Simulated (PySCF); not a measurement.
Ionisation energy of Th⁷⁸⁺ by level of theory

Th⁷⁸⁺ [Ne] 3s2 (1S) → Th⁷⁹⁺ [Ne] 3s1 (2S), as a difference of total energies. Calculation: PySCF 2.14, in an even-tempered Gaussian basis (16 s from 28 bohr⁻², ratio 2.5; 12 p from 37 bohr⁻², ratio 2.5; 4 d from 130 bohr⁻², ratio 2.7; 4 f from 200 bohr⁻², ratio 2.7); the spin-free X2C one-electron Hamiltonian (Gaussian nucleus). Correlated levels: outer shells: 1s2 frozen; virtual orbitals above 40 to 60 times the deepest correlated orbital energy dropped. The calculations carry no spin-orbit coupling.

```
                method  ionisation energy (eV)
                   UHF                 11353.2
                   LDA                 11358.9
                   PBE                 11366.1
                  PBE0                 11363.1
                r2SCAN                 11352.7
                 B3LYP                 11362.9
                  BLYP                 11365.1
    MP2 (outer shells)                 11356.3
SCS-MP2 (outer shells)                 11356.6
```

**Question.** How much does correlation contribute at MP2 (outer shells)?

**Answer.** 11356.3 − (11353.2) = 3.1 eV, measured against UHF.

Breit and QED terms and the two-electron picture change are absent.

For comparison: 11340 ± 120 eV (theoretical estimate listed by NIST; NIST Atomic Spectra Database, ionization energies).
